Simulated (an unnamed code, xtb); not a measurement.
One start relaxed at several levels (xtb for GFN2-xTB, else the unnamed code in def2-TZVP; the unnamed code runs restricted): Ga(Me)3 (intended: SMILES [CH3][Ga]([CH3])[CH3]), all coordinates scaled by 0.88.

```xyz
13

Ga    -0.0006    -0.0025     0.0150
C      1.2361    -1.2516     0.4094
H      1.6277    -1.6125    -0.3925
H      0.8493    -1.9864     0.8967
H      1.9518    -0.8842     0.9377
C     -1.7344    -0.4606    -0.1562
H     -2.0226    -0.3850    -1.0714
H     -2.2985     0.1186     0.3666
H     -1.8922    -1.3666     0.1275
C      0.4974     1.7092    -0.2424
H     -0.2225     2.3178    -0.0482
H      0.7617     1.8591    -1.1560
H      1.2470     1.9447     0.3138
```
Charge 0, spin multiplicity 1.

Bonds are judged by distance (1.2 times the sum of covalent radii, 1.32 for bridging hydrogen, 1.5 where pieces are held stiffly; atoms across a flat four-ring of two O, N, S or halogen bridges, and doubly bridged s-block atoms, are not joined).

| level | first stationary point | lowering from it (kcal/mol) | final structure | point group | C–Ga bonds (Å) | C–H bonds (Å) | lowest mode (cm⁻¹) | rough cost (core-s, shared machine) |
|---|---|---|---|---|---|---|---|---|
| GFN2-xTB | minimum | 0.0 | same bonds | C3h | 2.046 | 1.093 to 1.094 | 34 | - |
| PBE | very flat minimum (lowest mode 12 cm⁻¹; its symmetry is not resolved) | 0.0 | same bonds | C1 | 1.991 | 1.098 to 1.102 | 12 | 300 |
| B3LYP (VWN5) | not proven a minimum (small imaginary modes left: 13i cm⁻¹) | 0.0 | same bonds | C1 | [?] | [?] | 13i | 500 |

### Question
Estimate the withheld B3LYP (VWN5) entries.

### Answer

- B3LYP (VWN5), C–Ga bonds (Å): 1.993
- B3LYP (VWN5), C–H bonds (Å): 1.091 to 1.095
